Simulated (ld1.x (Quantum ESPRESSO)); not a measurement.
# Cutoff test, Cm, TM

curium (Cm), norm-conserving Troullier–Martins (Kleinman–Bylander form), made with ld1.x (Quantum ESPRESSO) 7.5 (PBEsol, scalar-relativistic). Core [Rn] 5f7, reference 6d1 7s1.5 7p0.5. Waves: 7s (bound): rc 3.20 bohr; 6d (bound): rc 2.25 bohr; 7p (bound): rc 3.25 bohr. Local part: the p channel. Core correction: a·sin(br)/r model core inside 1.20 bohr.

The pseudo-atom Hamiltonian at the reference potential is diagonalised in spherical Bessel functions j_l(qr) that vanish at 20 bohr, with q² up to the cutoff. All-electron valence levels (Ry): 7s -0.3724, 6d -0.1949, 7p -0.1081.

Q: How do the lowest levels (Ry) of each channel move with the cutoff, and are there ghosts?

A:

```json
{"cutoff (Ry)": "8", "s #1": "-2.2124", "s #2": "-0.3711", "s #3": "-0.0190", "d #1": "-0.1813", "d #2": "0.0358", "p #1": "-0.1055", "Σ f·Δε (mRy)": "16.9"}
{"cutoff (Ry)": "10", "s #1": "-2.2212", "s #2": "-0.3720", "s #3": "-0.0191", "d #1": "-0.1915", "d #2": "0.0352", "p #1": "-0.1075", "Σ f·Δε (mRy)": "4.3"}
{"cutoff (Ry)": "12", "s #1": "-2.2216", "s #2": "-0.3723", "s #3": "-0.0191", "d #1": "-0.1939", "d #2": "0.0351", "p #1": "-0.1080", "Σ f·Δε (mRy)": "1.3"}
{"cutoff (Ry)": "15", "s #1": "-2.2216", "s #2": "-0.3723", "s #3": "-0.0191", "d #1": "-0.1941", "d #2": "0.0351", "p #1": "-0.1080", "Σ f·Δε (mRy)": "1.0"}
{"cutoff (Ry)": "18", "s #1": "-2.2227", "s #2": "-0.3723", "s #3": "-0.0191", "d #1": "-0.1943", "d #2": "0.0351", "p #1": "-0.1080", "Σ f·Δε (mRy)": "0.8"}
{"cutoff (Ry)": "21", "s #1": "-2.2234", "s #2": "-0.3724", "s #3": "-0.0191", "d #1": "-0.1946", "d #2": "0.0351", "p #1": "-0.1080", "Σ f·Δε (mRy)": "0.4"}
{"cutoff (Ry)": "25", "s #1": "-2.2235", "s #2": "-0.3724", "s #3": "-0.0191", "d #1": "-0.1948", "d #2": "0.0351", "p #1": "-0.1080", "Σ f·Δε (mRy)": "0.2"}
{"cutoff (Ry)": "400", "s #1": "-2.2248", "s #2": "-0.3724", "s #3": "-0.0191", "d #1": "-0.1949", "d #2": "0.0351", "p #1": "-0.1081", "Σ f·Δε (mRy)": "0.0"}
```

Result: ghost state, extra bound levels that the all-electron valence spectrum of the same l lacks: s at -30.3 eV (a true bound ghost makes a file unfit for plane-wave use); 10 mRy is reached at 10 Ry and 1 mRy at 18 Ry.

Cost: the run behind this took 3.2 s of wall time on one thread (processor not recorded).
